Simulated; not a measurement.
Results of a calculation; reference values are marked as such.
Bk92+, 5 electrons, occupied as [He] 2s2 2p1. Level of theory: scalar-relativistic Kohn-Sham, PBE, spin-polarised, spherical densities, finite nucleus; open shells are filled with parallel spins first (spin-orbit coupling, left out, can overturn this in heavy ions); Fermi nuclear charge, rms radius 5.82 fm (estimated from 0.836 A^(1/3) + 0.57 fm) (a radial shooting solver on a logarithmic mesh with Libxc functionals).

Unscreened Slater integrals over Kohn-Sham orbitals (eV). They are taken over the spin-up orbitals. Empty in this configuration: 3s.

| integral | value |
|---|---|
| F0(2p,2p) | 517.21 |
| F2(2p,2p) | 243.38 |
| F0(2p,2s) | 494.15 |
| G1(2p,2s) | 287.63 |
| F0(2p,1s) | 707.96 |
| G1(2p,1s) | 135.83 |
| F0(2p,3s) | 259.72 |
| G1(2p,3s) | 28.650 |
| F0(2s,2s) | 481.42 |
| F0(2s,1s) | 691.62 |
| G0(2s,1s) | 77.723 |
| F0(2s,3s) | 257.08 |
| G0(2s,3s) | 23.497 |
| F0(1s,1s) | 2089.1 |
| F0(1s,3s) | 308.40 |
| G0(1s,3s) | 18.788 |
| F0(3s,3s) | 199.77 |

Derived for the open shells (J is the average intra-shell exchange parameter used in DFT+U). 2p: J = F2/5 = 48.68 eV.

Time and hardware: the run behind this took 0.07 s on one thread (processor not recorded).
